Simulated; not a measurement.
Trial structure: Cl3Si (intended: SMILES Cl[Si](Cl)Cl), every atom displaced at random, sigma 0.10 A.

```xyz
4

Cl     1.7247    -0.5116    -0.1301
Si    -0.0464    -0.1295     0.4605
Cl    -1.1166    -1.2077    -0.1938
Cl    -0.5617     1.8489    -0.1366
```
Charge 0, spin multiplicity 2.

### Question
Describe the outcome of relaxing it with PBE0/def2-TZVP, unrestricted as run.

### Answer
After 6 energy evaluations the energy has fallen by 2.91 eV and the intended bonds are there. The end point (C3v): minimum.

Final geometry:
Bonds (Å): Cl1–Si2 2.043, Si2–Cl3 2.043, Si2–Cl4 2.043; angles (°): Cl1–Si2–Cl3 109.5, Cl1–Si2–Cl4 109.5, Cl3–Si2–Cl4 109.5.

At the end point <S²> = 0.75. Bonds are judged by distance (1.2 times the sum of covalent radii, 1.32 for bridging hydrogen, 1.5 where pieces are held stiffly; atoms across a flat four-ring of two O, N, S or halogen bridges, and doubly bridged s-block atoms, are not joined).
